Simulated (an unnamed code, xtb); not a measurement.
**Isomers of BBrH2NSn in order of energy**

5 gas-phase structures of BBrH2NSn, found in a search over its isomers (lower ones may exist). Each was relaxed with GFN2-xTB; where two conformers were screened, the lower at r2SCAN-D4/def2-SVP is listed:

A. a doublet given by its coordinates
B. a doublet given by its coordinates
C. `Br[BH2-][N+]#[Sn]`, a doublet
D. `BrB=[N][SnH2]`, a doublet
E. `BrB[N]=[SnH]`, a doublet

A (Å):

```xyz
6

B    -1.2744    0.4441   -0.5753
Br   -2.6434   -0.6825   -1.4532
N    -0.1282   -0.2728   -0.4010
Sn   -0.3715   -2.3052   -1.1809
H    -1.5350    1.5444   -0.2982
H     0.6833    0.1386    0.0321
```

Close contacts (Å): B1–Br2 1.98, B1–N3 1.36, Br2–Sn4 2.81, N3–Sn4 2.19, B1–H5 1.16, N3–H6 1.01.

B (Å):

```xyz
6

B    -0.4862   -0.3710    0.5383
Br   -0.9852    0.0791   -3.9172
N    -1.2832   -0.0883   -0.4949
Sn   -2.5854    0.4001   -1.9713
H     0.5438   -0.9264    0.3861
H    -0.7614   -0.0872    1.6514
```

Close contacts (Å): B1–N3 1.34, Br2–Sn4 2.54, N3–Sn4 2.03, B1–H5 1.18, B1–H6 1.18.

**Question.** Estimate their order in r2SCAN-D4/def2-SVP energy at these geometries, lowest first.

**Answer.** Calculated order at r2SCAN-D4/def2-SVP: A (0.0), B (25.0), E (43.1), D (47.9), C (60.7) kcal/mol.

Energies above the lowest of each column, in kcal/mol:

| structure | GFN2-xTB | HF/STO-3G | r2SCAN-D4/def2-SVP |
| --- | --- | --- | --- |
| A | 3.5 | 0.0 | 0.0 |
| B | 0.0 | 0.5 | 25.0 |
| E | 24.4 | 23.8 | 43.1 |
| D | 32.6 | 29.8 | 47.9 |
| C | 34.0 | 49.4 | 60.7 |

r2SCAN-D4/def2-SVP puts A lowest; GFN2-xTB picks B. Some further structures that were screened fall inside this span and aren't listed. Flexible structures stand in one conformer each, not always the lowest. Frequencies (PBE0-D3(BJ)/def2-SVP) were run for A alone. Open shells are spin-unrestricted, some with notable spin contamination. Atoms past krypton carry core potentials in the def2 sets, without spin–orbit terms.

Over these structures GFN2-xTB departs from r2SCAN-D4/def2-SVP by 8.4 kcal/mol on average once a common shift is removed. The r2SCAN-D4/def2-SVP energy: about 1.8 s on a shared host (unnamed code).

Hardware for the timed runs behind this: 2 threads of Intel Xeon 6975P-C (Granite Rapids). The machines were shared with other jobs. The unnamed code was a development build.
